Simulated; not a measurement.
Consider the redistribution: `C[O][AlH][SH]` + `COB(O)S` → `[SH][AlH][SH]` + `COB(O)OC`.

Computed with an electronic-structure code on PBE0-D4/def2-TZVP structures; ΔE is electronic, products minus reactants. CBS: MP2 limit from def2 TZ/QZ plus the TZ coupled-cluster correction, frozen cores. This one scheme is used for every species. Functionals use def2-TZVPP. B3LYP here is the variant with VWN-RPA as its local correlation; programs differ in this. One conformer a species, not always the lowest.

| level | ΔE (eV) |
| --- | --- |
| B3LYP | -0.46 |
| SCS-MP2/def2-QZVPP | -0.43 |

Q: What does CCSD(T)/CBS give? (Best estimate.)

A: the program gave: -0.47 eV. The listed levels differ from it by 0.01, 0.04 eV.

Largest T1 diagnostic among the species: 0.012.

From PBE to PBE0 (25 % exact exchange), in def2-TZVPP and without D4, ΔE moves by −0.06 eV. In def2-TZVPP, CCSD(T) changes the Hartree–Fock value by +0.12 eV (the triples alone add +0.02 eV) and MP2 changes it by +0.16 eV.

CCSD(T)/CBS has its own doubt, a few kJ/mol and more with outer-core shells, so smaller differences from it don't rank the levels.

Wall times of runs on species here (6 to 13 atoms): PBE0-D4/def2-TZVPP single point (4 runs), 1.4 to 4.3 s each; PBE0-D4/def2-TZVP vibrational analysis (3 runs), 54 s to 1.9 min each. They ran on 2 to 4 threads of AMD EPYC 7R13 or Intel Xeon 6975P-C (where recorded). Some hosts were shared, and the program was a development build.
